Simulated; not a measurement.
**Energy profile**

The step: CH₃BF₂ ([CH3][B]([F])[F]) + SiH₄ → BSiH₃F₂ ([F][B]([F])[SiH3]) + CH₄; bonds formed: B1–Si6, C2–H5; bonds broken: B1–C2, H5–Si6 (atoms numbered as in the saddle structure below).

```csv
atom,x (Å),y (Å),z (Å)
B1,-0.5038,-0.2728,-0.5407
C2,0.8238,0.6681,-1.2676
F3,-0.3871,-1.5479,-1.0012
F4,-1.6582,0.3996,-0.7991
H5,0.4581,0.2922,0.0658
Si6,-0.4030,-0.4351,1.6674
H7,0.3975,0.5008,-2.2603
H8,1.8198,0.2280,-1.2247
H9,0.8441,1.7381,-1.0618
H10,0.7825,-1.1658,2.1890
H11,-1.6264,-1.2585,1.8372
H12,-0.5471,0.8532,2.3959
```

Electronic energies by CCSD(T) at an estimated basis limit (MP2 extrapolated from triple and quadruple zeta, plus CCSD(T) − MP2 in triple zeta), on PBE0-D4/def2-TZVP structures; CH$_{7}$BF$_{2}$Si, closed shell; no counterpoise correction. Computed with an electronic-structure code (basis: def2-TZVPP and def2-QZVPP); correlated methods freeze the cores. Extrapolation: Hartree–Fock as exp(−7.88 √X), correlation as X^−2.97.

(1) Give the profile in kJ/mol, counted from the separated reactants. (To be estimated.)

T1 diagnostic: at most 0.014. The start structure is not quite a true minimum (one mode of 27i cm⁻¹). The end structure is not quite a true minimum (one mode of 68i cm⁻¹).

Answers

(1) By the calculation:
| point | kJ/mol |
| --- | --- |
| separated: CH$_{3}$BF$_{2}$ (linked as [CH3][B]([F])[F]; B1, C2, F3, F4, H7, H8, H9; singlet) + SiH$_{4}$ (H5, Si6, H10, H11, H12; singlet) | 0.0 |
| start structure | -5.6 |
| saddle | 234.7 |
| end structure | 26.8 |
| separated: BSiH$_{3}$F$_{2}$ (linked as [F][B]([F])[SiH3]; B1, F3, F4, Si6, H10, H11, H12; singlet) + CH$_{4}$ (C2, H5, H7, H8, H9; singlet) | 31.9 |

For scale, one of the runs: CCSD(T)/def2-TZVPP, 264 basis functions, launched by `dft run in.yaml --threads 8 --pin off --events-out ev --progress --plain --max-ram 19148MiB`. The run took 99 s on 8 CPU threads of an AMD EPYC 7R43 (shared host), with 6.7 GiB of host memory at its peak.
